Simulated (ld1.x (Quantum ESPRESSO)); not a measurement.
**lawrencium, ultrasoft: configuration errors across variants**

lawrencium, ultrasoft, made with ld1.x (Quantum ESPRESSO) 7.5 (PBE, scalar-relativistic). Core [Rn], reference 5f14 6d0.5 7s1.5 7p1. Waves: 7s (bound): rcut 2.85, rcutus 3.50 bohr; 7s channel at 1.75 Ry: rcut 2.85, rcutus 3.50 bohr; 7p (bound): rcut 3.20, rcutus 4.25 bohr; 7p channel at 0.75 Ry: rcut 3.20, rcutus 4.25 bohr; 6d (bound): rcut 2.05, rcutus 2.55 bohr; 6d channel at 4.65 Ry: rcut 2.05, rcutus 2.55 bohr; 5f (bound): rcut 0.70, rcutus 0.90 bohr; 5f channel at 1.4 Ry: rcut 0.70, rcutus 0.90 bohr. Local part: all-electron potential smoothed inside 4.05 bohr (lloc = -1). Core correction: none. Augmentation charge: PSQ, inside the norm-conserving radii.

All-electron excitation energies from the reference (eV): (1) 5f14 6d0 7s2 7p1 -1.824; (2) 5f14 6d0 7s2 7p0 2.038; (3) 5f14 6d0 7s1 7p0 16.855; (4) 5f14 6d0 7s0 7p0 38.760; (5) 5f14 6d1 7s1 7p1 1.851; (6) 5f14 6d0 7s0 7p3 8.230; (7) 5f14 6d0 7s2 7p0.5 -0.401.

3 further variants failed, have other tests or too few solved ones, and are left out.

Errors AE − PS in meV (a dash: test not solved or not reliable):

| change | (1) | (2) | (3) | (4) | (5) | (6) | (7) | bound ghosts |
| --- | --- | --- | --- | --- | --- | --- | --- | --- |
| base | +4.7 | +1.1 | +30 | +295 | -1.5 | +86 | +2.4 | none |
| local potential all-electron potential smoothed inside 2.66 bohr (lloc = -1) | +4.9 | +1.3 | +30 | +296 | -1.4 | +91 | +2.5 | none |
| waves 5f (bound): rcut 0.70, rcutus 0.88 bohr; 5f channel at 1.4 Ry: rcut 0.70, rcutus 0.88 bohr | +4.7 | +1.1 | +30 | +295 | -1.5 | +86 | +2.4 | none |
| wave 7p channel at 0.75 Ry: rcut 3.20, rcutus 4.25 bohr becomes 7p channel at -0.05 Ry: rcut 3.20, rcutus 4.25 bohr | +4.7 | +1.1 | +30 | +295 | -1.5 | +87 | +2.4 | none |
| core correction a·sin(br)/r model core inside 0.96 bohr | -1.0 | -7.3 | -50 | -175 | -6.5 | -56 | -2.8 | none |

(1) Give the same row for: local potential all-electron potential smoothed inside 3.55 bohr (lloc = -1).

## Answers

(1) +4.7, +1.2, +30, +295, -1.5, +86, +2.4; bound ghosts: none.

Run times: 6 timed runs behind this took 2.7 s of wall time each, on one thread (processor not recorded).
